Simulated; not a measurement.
Harmonic frequencies (cm⁻¹) at PBE0-D4/def2-TZVP from the program: 158, 192, 338, 363, 388, 408, 444, 475, 541, 610, 632, 823, 872, 1081, 1769, 1928, 2160, 2220.

(1) Which molecule is it?
A. `OC1CB1F`
B. `F[SiH]1[SiH2][GeH2]1`
C. `F[SiH]1[AlH][SiH2]1`
D. `OC([SiH3])Br`

## Answers

(1) C.

Wall-clock times of runs on species here: PBE0-D4/def2-TZVP vibrational analysis (4 runs), 1.9 to 2.5 min each. They ran on 2 to 4 threads of Arm Neoverse V1. Shared hosts; development build.
